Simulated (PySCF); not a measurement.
These compounds are isomers of formula C$_{8}$H$_{8}$O.

A. `InChI=1S/C8H8O/c1-2-4-8-7(3-1)5-6-9-8/h1-4H,5-6H2`
B. SMILES C#CC(=C=C)CC(C)=O
C. `C(=O)Cc1ccccc1`

Spectrum 1. 1H NMR (300 MHz, computed): δ 5.36 (s, 2H), 2.92 (s, 1H), 2.89 (s, 2H), 2.45 (s, 3H). 13C{1H} NMR (computed): δ 233.2 (C), 207.8 (C), 92.0 (CH), 87.5 (C), 84.0 (C), 82.3 (CH2), 50.7 (CH2), 33.4 (CH3).

Spectrum 2. 1H NMR (300 MHz, computed): δ 9.72 (t, 1H), 7.74 (m, 2H), 7.63 (m, 1H), 7.61 (m, 2H), 3.55 (d, 2H). 13C{1H} NMR (computed): δ 201.7 (CH), 136.9 (C), 135.5 (CH), 135.2 (CH), 133.0 (CH), 57.1 (CH2).

Spectrum 3. 1H NMR (300 MHz, computed): δ 7.51 (d, 1H), 7.37 (m, 1H), 7.04 (m, 1H), 6.96 (d, 1H), 4.77 (m, 2H), 3.37 (m, 2H). 13C{1H} NMR (computed): δ 168.3 (C), 133.4 (CH), 131.0 (C), 130.2 (CH), 124.5 (CH), 114.1 (CH), 72.5 (CH2), 33.5 (CH2).

Calculated, not measured (PySCF 2.14.0 with density-fitted response routines): GFN2-xTB geometry, NMR shieldings at PBE0/pcSseg-1/GIAO. No relativistic terms, one averaged value for each set of equivalent atoms, in vacuum, a single conformation.

δ = σ(ref) − σ, references computed at the same level: TMS for 1H (31.72 ppm), 13C (186.93 ppm). Where no couplings were computed, multiplicities follow the n + 1 count of equivalent neighbours, and m marks all less simple cases (inequivalent or close neighbours, rings, F or P nearby). Shifts are as computed. Against solution values, carbons near 30 ppm lie about +3 ppm off and those near 130 ppm about +5 ppm. Of 1211 compounds with measured shifts, 218 miss one by over three times the rms of a fit or turn the order of signals round; such compounds aren't used in these exercises.

Problem. Which spectrum belongs to which compound?

Solution. 1–B, 2–C, 3–A.

- Spectrum 1 (B): 8 13C signals; δC 233.2 is a central carbon of an allene; δC 207.8 is a ketone carbonyl carbon.
- Spectrum 2 (C): 6 13C signals; δC 201.7 is an aldehyde carbonyl carbon; δC 135.5 is an aromatic CH.
- Spectrum 3 (A): 8 13C signals; δC 168.3 is an aromatic carbon bearing oxygen; δC 133.4 is an aromatic CH.

Run times: 3 timed runs behind this (PBE0/pcSseg-1 NMR shielding; inputs of 17 atoms) took 20 to 33 s of wall time each, on one thread of AMD EPYC 9R45 (where recorded). Some hosts were shared with other jobs.
